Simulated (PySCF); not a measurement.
Al(Me)2(OH)(OH2) (C2H9AlO2), SMILES O.[Al]([OH])([CH3])[CH3] (of its parts, which are bonded in the computed structure), neutral, multiplicity 1. Atoms are numbered in the order given.

```xyz
14

Al     0.1983    -0.0969    -0.1350
C      1.2253     1.5469    -0.4709
H      1.9560     1.3970    -1.2860
H      1.8091     1.8738     0.4086
H      0.5847     2.3923    -0.7800
C      1.0371    -1.7200     0.5840
H      1.7036    -1.4932     1.4348
H      1.6602    -2.2278    -0.1744
H      0.2941    -2.4567     0.9358
O     -1.2537    -0.3032    -1.1369
H     -1.4556    -1.0627    -1.6895
O     -1.1999     0.5542     1.1891
H     -1.8678     0.3542     0.4843
H     -1.2077     1.5137     1.3246
```
Charge 0, spin multiplicity 1.

The structure is a stationary point at B3LYP-D3(BJ)/def2-SVP. The structure was generated by enumeration; whether it is a known compound was not checked. Other conformers were not sampled.

Level of theory: B3LYP-D3(BJ)/def2-SVP run with PySCF.

Frequencies are harmonic and unscaled.

Computed vibrational spectrum:
```tsv
mode	ν (cm⁻¹)	IR (km/mol)	moving atoms (share of kinetic energy)
1	80	0.1	H 98 %
2	107	0.3	H 95 %
3	136	3.7	O 43 %, H 28 %, C 26 %
4	150	7.2	H 37 %, C 36 %, O 23 %
5	172	2.5	H 35 %, Al 25 %, O 20 %, C 20 %
6	208	15.0	O 38 %, H 25 %, C 20 %, Al 16 %
7	224	99.6	H 60 %, O 27 %
8	268	29.3	H 59 %, O 29 %, Al 10 %
9	373	77.7	O 50 %, H 25 %, Al 23 %
10	389	35.9	H 75 %, O 15 %, Al 8 %
11	536	50.2	H 77 %, C 17 %
12	541	41.6	C 49 %, H 32 %, O 15 %
13	586	46.4	H 82 %, C 13 %
14	607	21.9	H 57 %, C 32 %
15	658	144.1	H 83 %, O 9 %
16	678	13.8	H 58 %, C 20 %, O 16 %
17	701	88.0	H 55 %, C 20 %, Al 15 %, O 10 %
18	733	182.2	H 40 %, Al 36 %, C 19 %
19	760	253.1	O 35 %, H 33 %, Al 26 %
20	897	217.1	H 76 %, Al 15 %
21	1220	27.6	H 79 %, C 21 %
22	1222	32.3	H 79 %, C 21 %
23	1429	0.3	H 95 %
24	1433	0.0	H 95 %
25	1437	1.3	H 95 %
26	1441	1.2	H 96 %
27	1583	73.8	H 93 %
28	3001	12.4	H 97 %
29	3006	6.5	H 97 %
30	3081	10.0	H 91 %, C 9 %
31	3083	24.2	H 91 %, C 9 %
32	3084	25.4	H 91 %, C 9 %
33	3094	20.3	H 91 %, C 9 %
34	3435	250.0	H 95 %
35	3824	105.3	H 94 %
36	3925	59.8	H 94 %
```
